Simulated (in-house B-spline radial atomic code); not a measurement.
Radial electron density of Np⁴⁺, [Rn] 5f3. Computed with a B-spline radial code for spherical atoms: scalar-relativistic (X2C) TPSSh, spin-polarised, spherical fractional occupations, Fermi nucleus of rms radius 5.74355 fm.

Caution: exact exchange at fractional occupations of open shells leaves self-interaction of up to several eV.

One-electron X2C: radii and densities carry no picture-change correction, so inner-shell <1/r> comes out high (for 1s by about 2 % at Z = 33, 5 % at 54, 10 % at 75, 30 % at 118) and <r> low.

Columns: r (bohr), 4πr²n(r) (electrons per bohr), bar.

```
0.000215     6.77 ##
0.000267    8.868 ##
0.000332    11.54 ###
0.000413    14.93 ####
0.000513    19.17 #####
0.000638     24.5 ######
0.000793    31.08 #######
0.000986    39.15 #########
 0.00123    49.04 ############
 0.00152    60.21 ##############
 0.00189    73.41 ##################
 0.00235    88.03 #####################
 0.00293    103.6 #########################
 0.00364    118.7 ############################
 0.00452    131.8 ################################
 0.00562    141.1 ##################################
 0.00699    144.8 ###################################
 0.00869    141.7 ##################################
  0.0108      133 ################################
  0.0134    122.8 #############################
  0.0167    117.5 ############################
  0.0207      124 ##############################
  0.0258    144.2 ###################################
   0.032    169.3 #########################################
  0.0398    183.4 ############################################
  0.0495    174.5 ##########################################
  0.0616    152.1 ####################################
  0.0765    144.1 ###################################
  0.0951    162.4 #######################################
   0.118    176.5 ##########################################
   0.147    152.2 #####################################
   0.183    114.1 ###########################
   0.227    111.9 ###########################
   0.282    127.6 ###############################
   0.351    108.6 ##########################
   0.436    66.58 ################
   0.542    44.43 ###########
   0.674    39.63 ##########
   0.838    30.54 #######
    1.04     19.4 #####
    1.29    13.15 ###
    1.61    9.028 ##
       2    4.792 #
    2.49    1.618 
    3.09   0.3295 
    3.84  0.03738 
    4.78 0.001918 
    5.94 5.322e-05
```

On this grid the curve has 4 maxima, near 0.00699, 0.0398, 0.118, 0.282 bohr.

The 5f up radial function P(r) = rR(r), positive near the nucleus:

| r (bohr) | P |
| --- | --- |
| 0.0207 | 0.001832 |
| 0.032 | 0.007769 |
| 0.0495 | 0.0296 |
| 0.0765 | 0.09562 |
| 0.118 | 0.242 |
| 0.183 | 0.433 |
| 0.282 | 0.4275 |
| 0.436 | -0.02618 |
| 0.674 | -0.6919 |
| 1.04 | -0.9492 |
| 1.61 | -0.6797 |
| 2.49 | -0.2741 |
| 3.84 | -0.05214 |
| 5.94 | -0.002935 |

The run behind this took 1.4 s (wall time) on one thread (processor not recorded).
